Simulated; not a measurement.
Basis-set series for `NCc1ccccc1`. The species carries charge 0 and has multiplicity 1. The geometry is a stationary point of PBE0-D4/def2-TZVP. It is one conformer, not always the lowest.

```xyz
17

N     1.9583   -0.8633    1.7028
C     1.0228   -1.4562    0.7532
C     0.1233   -0.4737    0.0505
C     0.5143    0.1199   -1.1458
C    -0.2809    1.0751   -1.7604
C    -1.4865    1.4495   -1.1857
C    -1.8923    0.8592    0.0023
C    -1.0927   -0.0952    0.6119
H     1.4473   -0.3474    2.4102
H     2.5437   -0.1852    1.2284
H     1.6041   -2.0154    0.0145
H     0.4164   -2.1890    1.2932
H     1.4536   -0.1753   -1.6044
H     0.0379    1.5243   -2.6943
H    -2.1115    2.1936   -1.6659
H    -2.8385    1.1390    0.4519
H    -1.4193   -0.5600    1.5377
```

| functional | basis | functions | energy (Eh) | HOMO (eV) | LUMO (eV) |
| --- | --- | --- | --- | --- | --- |
| PBE0-D4 | def2-SVP | 157 | -326.29964 | -6.56 | -0.13 |
| PBE0-D4 | def2-QZVPP | 726 | -326.67049 | -6.80 | -0.33 |
| ωB97M-V | def2-SVP | 157 | -326.52216 | -8.82 | 1.94 |
| ωB97M-V | def2-QZVPP | 726 | -326.90793 | -9.00 | 1.58 |

(1) Give the rows for def2-TZVPP. (An estimate is asked.)

Results:

(1) The calculation gave: 
| functional | basis | functions | energy (Eh) | HOMO (eV) | LUMO (eV) |
| --- | --- | --- | --- | --- | --- |
| PBE0-D4 | def2-TZVPP | 374 | -326.65281 | -6.76 | -0.28 |
| ωB97M-V | def2-TZVPP | 374 | -326.89127 | -8.97 | 1.71 |

Positive LUMOs are unbound and depend on the basis.

All numbers were calculated with an electronic-structure code.

Wall times of runs on this molecule (17 atoms): PBE0-D4/def2-SVP single point, 3.4 s on 2 threads; PBE0-D4/def2-QZVPP single point, 7.5 s on one NVIDIA H100 GPU, with 2 threads; wB97M-V/def2-SVP single point, 11 s on 2 threads; PBE0-D4/def2-TZVP relaxation, 33 s on one NVIDIA H100 GPU, with 2 threads. The processor was AMD EPYC 7R13. The hosts and some GPUs were shared, and the program was a development build.
